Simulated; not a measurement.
Question: These are the eigenvalues of the occupied orbitals of an atom or ion with whole-number occupations (eV). Calculated with a radial shooting solver on a logarithmic mesh with Libxc functionals: non-relativistic Kohn-Sham, PBE, spin-polarised, spherical densities, point nucleus.

| orbital | eigenvalue |
|---|---|
| 1s up | -115562.5 |
| 1s down | -115561.4 |
| 2s up | -21128.99 |
| 2s down | -21128.46 |
| 2p up | -20520.29 |
| 2p down | -20519.39 |
| 3s up | -6158.335 |
| 3s down | -6157.710 |
| 3p up | -5857.025 |
| 3p down | -5856.239 |
| 3d up | -5295.238 |
| 3d down | -5294.472 |
| 4s up | -2292.912 |
| 4s down | -2291.541 |
| 4p up | -2150.080 |
| 4p down | -2148.610 |
| 4d up | -1883.549 |
| 4d down | -1882.038 |
| 4f up | -1513.383 |
| 4f down | -1511.943 |
| 5s up | -1147.126 |
| 5s down | -1138.732 |
| 5p up | -1083.193 |

Which element is it, and in what charge state? The configuration may be excited. Open shells, if any, are filled with parallel spins first.

Answer: Z = 98, californium, charge +33: Cf33+ in [Kr] 4d10 4f14 5s2 5p3. The list shows which subshells hold electrons but not how many an open one holds; the 1s level, -4246.8 hartree, gives Z - s = 92.2 by -(Z - s)^2/2, which with screening narrows Z to a few neighbours, and the depths of the outer levels then fix element, charge and occupations together.

Timing: the calculation behind this took 0.21 s of wall time on one thread (processor not recorded).
